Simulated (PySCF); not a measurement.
C₃H₇Te, charge +1, singlet, at a GFN2-xTB geometry (a state made from the parent by changing its charge) (all electrons, no relativity). Base run: PBE0/3-21G (PySCF).

PySCF was given this input:
```python
from pyscf import gto, scf, dft

mol = gto.M(
    atom='''
C    -0.48665333   -2.33017814    0.02235712
C     0.41657214   -1.17735179   -0.23540291
C     1.88001947   -1.44114463   -0.23598818
Te   -0.30076260    0.82466334    0.08262850
H    -0.29627009   -2.73208744    1.02075831
H    -0.27586069   -3.14732833   -0.67128856
H    -1.54200690   -2.06824028   -0.04607533
H     0.10517634   -0.63956608   -1.23740475
H     2.19109023   -1.79771803    0.74923880
H     2.12628261   -2.24497043   -0.93350581
H     2.47161389   -0.56053572   -0.48420097
''',
    basis='3-21g',
    charge=1,
    verbose=4,
)

mf = dft.RKS(mol)
mf.xc = 'pbe0'
mf.kernel()
mf.analyze()
```

Each row names what was changed in the base input (with any setting that the change needs).

| change | basis functions | E (Eh) | HOMO (eV) | HOMO-LUMO gap (eV) |
|---|---|---|---|---|
| base | 72 | -6702.34290 | -12.09 | 1.82 |
| basis = x2c-TZVPall; relativity = spin-free X2C | 195 | -6911.68347 | -12.16 | 1.96 |
| basis = x2c-SVPall; relativity = spin-free X2C; nucleus = Gaussian (with nucmod='G') | 113 | -6910.63068 | -12.14 | 1.86 |
| basis = x2c-SVPall; relativity = none | 113 | -6560.73410 | -12.87 | 1.94 |
| basis = x2c-TZVPall; relativity = spin-free X2C; nucleus = Gaussian (with nucmod='G') | 195 | -6911.49936 | -12.16 | 1.96 |
| basis = x2c-SVPall; relativity = spin-free X2C | 113 | -6910.79353 | -12.14 | 1.86 |
| basis = ANO-RCC-VDZP; relativity = none | 120 | -6515.44365 | -12.82 | 1.95 |
| basis = ANO-RCC-VDZP; relativity = spin-free X2C; nucleus = Gaussian (with nucmod='G') | 120 | -6911.29749 | -12.17 | 1.90 |
| basis = ANO-RCC-VDZP; relativity = spin-free X2C | 120 | -6911.51479 | -12.17 | 1.90 |
| basis = x2c-TZVPall; relativity = none | 195 | -6592.58305 | -12.24 | 1.96 |

Absolute energies of different levels of theory aren't comparable as measures of quality.

Basis sets contracted for a relativistic Hamiltonian are a mismatch without it, so the rows without relativity aren't non-relativistic limits. No row has spin-orbit coupling; sets with core potentials leave out the core electrons.
